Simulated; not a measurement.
Start from `COB(O)S` and change one atom or group to get `COBS`.

PBE0-D4/def2-TZVP geometries, multiplicity 1. Each molecule was computed in one conformer, which needn't be the lowest.

```tsv
property	`COB(O)S`
size of the dipole moment (B3LYP/def2-TZVPP) / D	1.38
HOMO energy (B3LYP/def2-TZVPP) / eV	-7.29
size of the dipole moment (ωB97M-V/def2-TZVPP) / D	1.39
HOMO–LUMO gap (PBE/def2-TZVPP) / eV	6.05
size of the dipole moment (PBE/def2-TZVPP) / D	1.35
HOMO energy (ωB97M-V/def2-TZVPP) / eV	-9.75
```

Q: What does the change do to each property? (Best estimate.)

A: Computed: 
```json
{"property": "size of the dipole moment (B3LYP/def2-TZVPP) / D", "`COBS`": "2.04", "shift": "0.66"}
{"property": "HOMO energy (B3LYP/def2-TZVPP) / eV", "`COBS`": "-7.27", "shift": "0.02"}
{"property": "size of the dipole moment (ωB97M-V/def2-TZVPP) / D", "`COBS`": "2.07", "shift": "0.68"}
{"property": "HOMO–LUMO gap (PBE/def2-TZVPP) / eV", "`COBS`": "5.36", "shift": "-0.69"}
{"property": "size of the dipole moment (PBE/def2-TZVPP) / D", "`COBS`": "1.92", "shift": "0.57"}
{"property": "HOMO energy (ωB97M-V/def2-TZVPP) / eV", "`COBS`": "-9.71", "shift": "0.04"}
```

Dipoles are sizes alone; their direction can turn.

B3LYP here is the variant with VWN-RPA as its local correlation; programs differ in this.

Positive LUMOs are unbound, so they and the gaps depend on the basis.

Wall times of runs on species here (9 to 10 atoms): PBE0-D4/def2-TZVPP single point (2 runs), 3.5 to 4.3 s each; PBE0-D4/def2-TZVP vibrational analysis, 2 min. They ran on 2 threads of AMD EPYC 7R13 (where recorded). Some hosts were shared, so the times are rough. The program was a development build.
